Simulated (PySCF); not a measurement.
Someone meant to run PySCF with BHANDHLYP/6-31G, TDA on disodium (Na2), singlet, at a GFN2-xTB geometry (such geometries of metal compounds can be far from the true shape).

The PySCF input:
```python
from pyscf import gto, scf, dft, tdscf

mol = gto.Mole()
mol.atom = '''
    Na   -0.000000   -0.000000   -1.366349
    Na    0.000000    0.000000    1.366349
'''
mol.basis = '6-31g'
mol.charge = 0
mol.spin = 0
mol.verbose = 4
mol.build()

mf = dft.RKS(mol)
mf.xc = 'bhandhlyp'
mf.kernel()
td = mf.TDA()
td.nstates = 5
td.analyze()
td.kernel()
```

It wrote (shortened):

```
diis_space = 8
diis_damp = 0
SCF conv_tol = 1e-09
SCF conv_tol_grad = None
SCF max_cycles = 50
direct_scf = True
direct_scf_tol = 1e-13
XC library pyscf.dft.libxc version 7.1.2
    S. Lehtola, C. Steigemann, M. J. T. Oliveira, and M. A. L. Marques,  SoftwareX 7, 1–5 (2018)
XC functionals = bhandhlyp
    A. D. Becke,  J. Chem. Phys. 98, 1372 (1993)
    Defined through Gaussian implementation.
radial grids:
    Treutler-Ahlrichs [JCP 102, 346 (1995); DOI:10.1063/1.469408] (M4) radial grids

becke partition: Becke, JCP 88, 2547 (1988); DOI:10.1063/1.454033
pruning grids: <function nwchem_prune>
grids dens level: 3
symmetrized grids: False
atomic radii adjust function: <function treutler_atomic_radii_adjust>
small_rho_cutoff = 0
Set gradient conv threshold to 3.16228e-05
Initial guess from minao.
tot grids = 36200
init E= -324.529528107936
  HOMO = -0.154722501069188  LUMO = -0.0495273755631595  gap/eV = 2.86251
cycle= 1 E= -324.537505959282  delta_E= -0.00798  |g|= 0.00965  |ddm|= 0.693
  HOMO = -0.151699612387361  LUMO = -0.0287246082199217  gap/eV = 3.34632
cycle= 2 E= -324.537566670489  delta_E= -6.07e-05  |g|= 0.000906  |ddm|= 0.0304
  HOMO = -0.152448658326973  LUMO = -0.0289529129600823  gap/eV = 3.36049
cycle= 3 E= -324.537568494291  delta_E= -1.82e-06  |g|= 0.000207  |ddm|= 0.00627
  HOMO = -0.152337138451967  LUMO = -0.0288420639670728  gap/eV = 3.36047
cycle= 4 E= -324.537568629396  delta_E= -1.35e-07  |g|= 3.49e-05  |ddm|= 0.00191
  HOMO = -0.152329089820981  LUMO = -0.0288302388764097  gap/eV = 3.36057
cycle= 5 E= -324.53756863363  delta_E= -4.23e-09  |g|= 2.17e-06  |ddm|= 0.000393
  HOMO = -0.152330845767789  LUMO = -0.0288315929773245  gap/eV = 3.36059
cycle= 6 E= -324.53756863364  delta_E= -1e-11  |g|= 1.42e-07  |ddm|= 2.13e-05
  HOMO = -0.152330772020353  LUMO = -0.0288315689876177  gap/eV = 3.36058
Extra cycle  E= -324.53756863364  delta_E= -4.55e-13  |g|= 3.02e-08  |ddm|= 1.01e-06
converged SCF energy = -324.53756863364
Traceback (most recent call last):
  File "input.py", line 19, in <module>
  File "site-packages/pyscf/tdscf/rhf.py", line 416, in analyze
TypeError: unsupported operand type(s) for *: 'NoneType' and 'float'
```

### Question
Why isn't this the intended calculation, and what should change?

### Answer
td.analyze() was called ahead of td.kernel(). The run stops with an error: `TypeError: unsupported operand type(s) for *: 'NoneType' and 'float'`. Mend: kernel first.
```diff
 td.nstates = 5
+td.kernel()
 td.analyze()
-td.kernel()
```
The mended run converges to -324.53757 Eh.
